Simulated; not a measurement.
Values are calculated unless marked as measured or tabulated.
Neutral roentgenium, 111 electrons, occupied as [Rn] 5f14 6d10 7s1 (a chosen configuration; the ground configuration is not known).

Code: a radial shooting solver on a logarithmic mesh with Libxc functionals. Model: scalar-relativistic Kohn-Sham, exchange-only LDA, spin-polarised, spherical densities, finite nucleus; open shells are filled with parallel spins first (spin-orbit coupling, left out, can overturn this in heavy ions); Fermi nuclear charge, rms radius 6.05 fm (estimated from 0.836 A^(1/3) + 0.57 fm).

Energy parts (hartree):
total: -45747.3222
kinetic: 60044.3486
electron-nucleus: -121519.5062
Hartree: 16365.1553
exchange: -637.3199

Orbitals (lengths in bohr, moments of r in powers of bohr; <r^-3> diverges for s and p1/2; r(90%) holds 90 % of the orbital's charge):
\begin{tabular}{lrrrr}
orbital & occ. & eigenvalue (hartree) & <r^-3> & r(90%) \\ \hline
1s up & 1 & -6884.703 & - & 0.0190 \\
1s down & 1 & -6884.702 & - & 0.0190 \\
2s up & 1 & -1394.912 & - & 0.0664 \\
2s down & 1 & -1394.911 & - & 0.0664 \\
2p up & 3 & -1055.610 & 111100 & 0.0692 \\
2p down & 3 & -1055.610 & 111100 & 0.0692 \\
3s up & 1 & -372.5772 & - & 0.161 \\
3s down & 1 & -372.5769 & - & 0.161 \\
3p up & 3 & -281.9380 & 29110 & 0.178 \\
3p down & 3 & -281.9378 & 29110 & 0.178 \\
3d up & 5 & -225.6907 & 2591 & 0.169 \\
3d down & 5 & -225.6905 & 2591 & 0.169 \\
4s up & 1 & -105.5233 & - & 0.334 \\
4s down & 1 & -105.5230 & - & 0.334 \\
4p up & 3 & -76.18114 & 8411 & 0.376 \\
4p down & 3 & -76.18079 & 8411 & 0.376 \\
4d up & 5 & -54.78982 & 705.1 & 0.397 \\
4d down & 5 & -54.78946 & 705.1 & 0.397 \\
4f up & 7 & -34.75742 & 165.4 & 0.390 \\
4f down & 7 & -34.75709 & 165.4 & 0.390 \\
5s up & 1 & -26.87704 & - & 0.648 \\
5s down & 1 & -26.87659 & - & 0.648 \\
5p up & 3 & -17.11110 & 2395 & 0.755 \\
5p down & 3 & -17.11049 & 2395 & 0.755 \\
5d up & 5 & -9.36003 & 176.1 & 0.869 \\
5d down & 5 & -9.35920 & 176.1 & 0.869 \\
6s up & 1 & -4.59171 & - & 1.34 \\
6s down & 1 & -4.59058 & - & 1.34 \\
5f up & 7 & -2.27176 & 29.30 & 1.10 \\
5f down & 7 & -2.27070 & 29.31 & 1.10 \\
6p up & 3 & -2.02674 & 459.7 & 1.72 \\
6p down & 3 & -2.02317 & 461.1 & 1.71 \\
7s up & 1 & -0.28769 & - & 3.85 \\
7s down & 0 & -0.26069 & - & 3.87 \\
6d up & 5 & -0.20495 & 16.46 & 2.94 \\
6d down & 5 & -0.18854 & 16.93 & 2.90 \\
\end{tabular}

The highest occupied level is 6d down at -5.130 eV. The configuration is held as typed, so some empty levels lie below it. The electron density at the nucleus is 3.678e+07 e/bohr^3 (large components only). Spin moment in Bohr magnetons: 1. The density falls to 0.001 e/bohr^3 at r = 4.40 bohr. Summed over all electrons, <r^2> = 79.33 bohr^2, which gives a Langevin (diamagnetic) susceptibility term of -62.8 x 10^-6 cm^3/mol.

The run behind this took 0.47 s on one thread (processor not recorded).
